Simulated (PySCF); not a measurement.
A species of formula C2H7FSi2 has this rotational fingerprint, computed with CAM-B3LYP/def2-SVPD in PySCF (dipole) on a GFN2-xTB geometry, gas phase:

- Rotational constants: A = 3508, B = 3184, C = 1839 MHz
- Dipole components: |μa| = 2.06 D, |μb| = 0.00 D, |μc| = 0.72 D
- Inertial defect: -27.92 u·Å²
- κ: 0.61

Problem. Which structure is it? (One computed conformer of each.)
A. `[CH2:1]=[C:2]([SiH3:3])[SiH2:4][F:5]` with C1–C2–Si4–F5 -152°
B. `[F:1][SiH2:2]/[CH:3]=[CH:4]/[SiH3:5]` with F1–Si2–C3–C4 0°
C. `[F:1][CH:2]1[SiH2:3][CH2:4][SiH2:5]1` with F1–C2–Si3–C4 127°, C2–Si3–C4–Si5 -7°, Si3–C4–Si5–C2 7°, F1–C2–Si5–C4 -127°

Solution. C. It is FC1[SiH2]C[SiH2]1, an asymmetric top, point group Cs. The candidates at the same level (rigid rotor, commonest isotopes):

```json
{"SMILES": "C=C([SiH3])[SiH2]F", "A (MHz)": "4079", "B (MHz)": "2184", "C (MHz)": "1504", "μa (D)": "0.90", "μb (D)": "1.93", "μc (D)": "0.32", "Δ (u·Å²)": "-19.37", "point group": "C1", "rotor": "asymmetric top"}
{"SMILES": "FC1[SiH2]C[SiH2]1", "A (MHz)": "3508", "B (MHz)": "3184", "C (MHz)": "1839", "μa (D)": "2.06", "μb (D)": "0.00", "μc (D)": "0.72", "Δ (u·Å²)": "-27.92", "point group": "Cs", "rotor": "asymmetric top"}
{"SMILES": "F[SiH2]/C=C/[SiH3]", "A (MHz)": "9702", "B (MHz)": "1103", "C (MHz)": "1014", "μa (D)": "0.66", "μb (D)": "1.48", "μc (D)": "0.00", "Δ (u·Å²)": "-11.79", "point group": "Cs", "rotor": "near-prolate asymmetric top"}
```

`C=C([SiH3])[SiH2]F` has B 31 % too low; `F[SiH2]/C=C/[SiH3]` has A 177 % too high. In the right answer the mirror of this Cs structure is the ac plane, so μb vanishes by symmetry. No structure here is proved a minimum.

Cost: 3 timed runs behind this (TDDFT CAM-B3LYP/def2-SVPD; inputs of 12 atoms) took 23 to 25 s of wall time each, on one thread of Arm Neoverse V1 (where recorded). Some hosts were shared, so the times are rough.
